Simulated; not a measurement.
`BC(C)(F)[SiH3]` + `CC=N` → `BN=CC` + `CC(F)[SiH3]` at 500 K and 1 bar (ligand exchange at a B–C bond).

Calculated with an electronic-structure code (gas phase, PBE0-D4/def2-TZVP geometries, no zero-point term in ΔE). CCSD(T)/CBS adds triple-zeta CCSD(T) − MP2 to the extrapolated MP2 energy (def2 sets, frozen cores). Each species was taken in one conformer, which may not be the lowest.

```tsv
species	CCSD(T)/CBS energy (Eh)	H − E (kJ/mol)	S (J/(mol·K))
`BC(C)(F)[SiH3]`	-494.54641	295.9	423.1
`CC=N`	-133.79309	207.6	299.1
`BN=CC`	-159.20986	246.2	346.9
`CC(F)[SiH3]`	-469.17172	258.2	377.8
```

H − E and S are ideal-gas, rigid-rotor, harmonic terms from PBE0-D4/def2-TZVP, for one conformer and one mirror image of each species. 1 Eh = 2625.50 kJ/mol, R = 8.31446 J/(mol·K).

Question: By hand: ΔE, ΔH, ΔS and ΔG.

Answer: ΔE = (-159.20986) + (-469.17172) − (-494.54641) − (-133.79309) = -0.04208 Eh = -110.5 kJ/mol. Δ(H − E) = 246.2 + 258.2 − 295.9 − 207.6 = 0.9, so ΔH = -109.6 kJ/mol. ΔS = 346.9 + 377.8 − 423.1 − 299.1 = 2.5 J/(mol·K). ΔG = -109.6 − 500 × (2.5)/1000 = -110.8 kJ/mol.

Question: By hand: the equilibrium constant, and the temperature at which ΔG would vanish if ΔH and ΔS stayed fixed.

Answer: log₁₀ K = −ΔG/(RT ln 10) = 11.6. ΔH and −TΔS have one sign here, so there is no such temperature. One of them is within its doubt of zero, so this could turn.

The number of gas molecules stays the same, so ΔS is small and ΔH decides. A doubt of 5 kJ/mol in ΔE shifts log₁₀ K by 0.5 here. Other conformers and mirror images would add mixing entropy, several J/(mol·K) or more a flexible species. These are equilibria of isolated gas molecules and say nothing of rates. Largest T1 diagnostic: 0.015 (customary marks: 0.02 for closed shells, 0.045 for open ones).

Wall-clock times of runs on species here (8 to 13 atoms): PBE0-D4/def2-TZVP relaxation (4 runs), 17 to 29 s each; PBE0-D4/def2-TZVP vibrational analysis (4 runs), 29 s to 3.2 min each. They ran on 2 to 4 threads of various AMD EPYC and Arm Neoverse processors (where recorded). Some hosts were shared with other jobs. The program was a development build.
